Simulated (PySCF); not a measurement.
## Shieldings and the share of exact exchange

Molecule: `InChI=1S/CH6FNSi/c1-3-4-2/h3H,4H2,1H3`.

Bonds (- single, = double, # triple, : aromatic): C1-N2 1.441 Å, N2-Si3 1.712 Å, Si3-F4 1.625 Å. C1 carries H5, H6, H7; N2 carries H8; Si3 carries H9, H10.

GIAO shieldings (ppm, equivalent atoms averaged) in PySCF 2.14.0 with density-fitted response routines on the PBE0-D3(BJ)/def2-SVP geometry, basis pcSseg-2, gas phase, non-relativistic:

```csv
functional,exact exchange (%),σ(C1),σ(N2),σ(Si3),σ(F4)
BLYP,0,147.5,240.0,337.6,363.9
BP86,0,151.8,245.3,342.4,365.4
PBE,0,152.4,245.5,342.2,364.6
B3LYP,20,152.3,246.7,351.4,372.0
mPW1PW91,25,156.7,252.3,360.3,374.9
BHandHLYP,50,158.2,254.5,373.3,381.7
HF,100,166.3,264.9,414.7,395.0
```

(1) Fit each shielding as a line in the percentage of exact exchange.

(2) What does the line predict for PBE0 (25 %), and what does the run give?

Results:

(1) σ(C1) = 150.6 + 0.16 x (rms 1.7 ppm); σ(N2) = 243.9 + 0.21 x (rms 2.1 ppm); σ(Si3) = 339.9 + 0.73 x (rms 2.5 ppm); σ(F4) = 365.4 + 0.31 x (rms 1.1 ppm). The functionals also differ in their semilocal parts, which the line can't hold; Hartree–Fock has no correlation at all.

(2) σ(C1): 154.6 predicted, 157.6 computed; σ(N2): 249.2 predicted, 253.0 computed; σ(Si3): 358.1 predicted, 360.4 computed; σ(F4): 373.1 predicted, 374.6 computed ppm.

Cost: 8 timed runs behind this (inputs of 10 atoms) took 18 to 46 s of wall time each (median 37 s), on one thread (processor not recorded). Of these: BHandHLYP/pcSseg-2 NMR shielding, 18 s; HF/pcSseg-2 NMR shielding, 21 s; mPW1PW91/pcSseg-2 NMR shielding, 37 s; B3LYP/pcSseg-2 NMR shielding, 37 s; BLYP/pcSseg-2 NMR shielding, 45 s; PBE/pcSseg-2 NMR shielding, 46 s. This isn't a like-for-like benchmark.
